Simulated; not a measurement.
Reactions of `CN([SiH2]O)[SiH2]Cl`.

Computed with an electronic-structure code on PBE0-D4/def2-TZVP structures; ΔE is electronic, products minus reactants. CCSD(T)/CBS is the MP2 limit (def2-TZVPP, def2-QZVPP) plus CCSD(T) − MP2 in def2-TZVPP, frozen cores. This one scheme is used for every species. Functionals use def2-TZVPP. B3LYP here is the variant with VWN-RPA as its local correlation; programs differ in this. def2 core potentials past Kr. For Br, Ge, Sn outer-core shells are correlated without core-valence functions, which leaves a few kJ/mol of doubt a bond. Scalar relativity is left out up to krypton. One conformer a species, not always the lowest.

```tsv
reaction	CCSD(T)/CBS(def2) (eV)
`CN([SiH2]O)[SiH2]Cl` + `[NH2][SnH2][F]` → `CN([SiH3])[SiH2]O` + `[NH2][SnH]([F])[Cl]`	0.14
`CN([SiH2]O)[SiH2]Cl` + `NB(F)Br` → `CN([SiH2]O)[SiH2]F` + `NB(Cl)Br`	?
`CN([SiH2]O)[SiH2]Cl` + `CN[SiH3]` → `CN([SiH3])[SiH2]O` + `CN[SiH2]Cl`	-0.09
`CN([SiH2]O)[SiH2]Cl` + `C[C@@H]1O[C@H]1F` → `CN([SiH2]Cl)[SiH](O)F` + `CC1CO1`	?
`CN([SiH2]O)[SiH2]Cl` + `B[BH][GeH3]` → `O[SiH2][BH][GeH3]` + `BN(C)[SiH2]Cl`	-0.47
`CN([SiH2]O)[SiH2]Cl` + `O[SiH](O)Br` → `CN([SiH2]O)[SiH2]O` + `O[SiH](Cl)Br`	0.15
`CN([SiH2]O)[SiH2]Cl` + `CC(O)(F)F` → `COC(C)(F)F` + `O[SiH2]N[SiH2]Cl`	?
`CN([SiH2]O)[SiH2]Cl` + `[SiH3]O[SiH2][SiH3]` → `O[SiH2][SiH2]O[SiH3]` + `CN([SiH3])[SiH2]Cl`	0.27
`CN([SiH2]O)[SiH2]Cl` + `CN[SiH2]F` → `CN([SiH2]F)[SiH2]Cl` + `CN[SiH2]O`	0.00
`CN([SiH2]O)[SiH2]Cl` + H–F → `F[SiH2]Cl` + `CN[SiH2]O`	-0.72
```

(1) Fill in the missing values. (Estimate.)

Largest T1 diagnostic: 0.013, for `B[BH][GeH3]`.

Answers

(1) Computed: `CN([SiH2]O)[SiH2]Cl` + `NB(F)Br` → `CN([SiH2]O)[SiH2]F` + `NB(Cl)Br`: -0.01 eV; `CN([SiH2]O)[SiH2]Cl` + `C[C@@H]1O[C@H]1F` → `CN([SiH2]Cl)[SiH](O)F` + `CC1CO1`: -2.27 eV; `CN([SiH2]O)[SiH2]Cl` + `CC(O)(F)F` → `COC(C)(F)F` + `O[SiH2]N[SiH2]Cl`: +0.13 eV.

Wall times of runs on species here (2 to 15 atoms): PBE0-D4/def2-TZVPP single point (29 runs), 0.15 to 10 s each on 2 to 4 threads, plus one NVIDIA H100 GPU for 6 of the runs; PBE0-D4/def2-TZVP vibrational analysis (21 runs), 1.2 s to 4 min each on 2 to 4 threads, plus one NVIDIA H100 GPU for one of the runs. They ran on various AMD EPYC, Arm Neoverse and Intel Xeon processors (where recorded). Some hosts and some GPUs were shared with other jobs. The program was a development build.
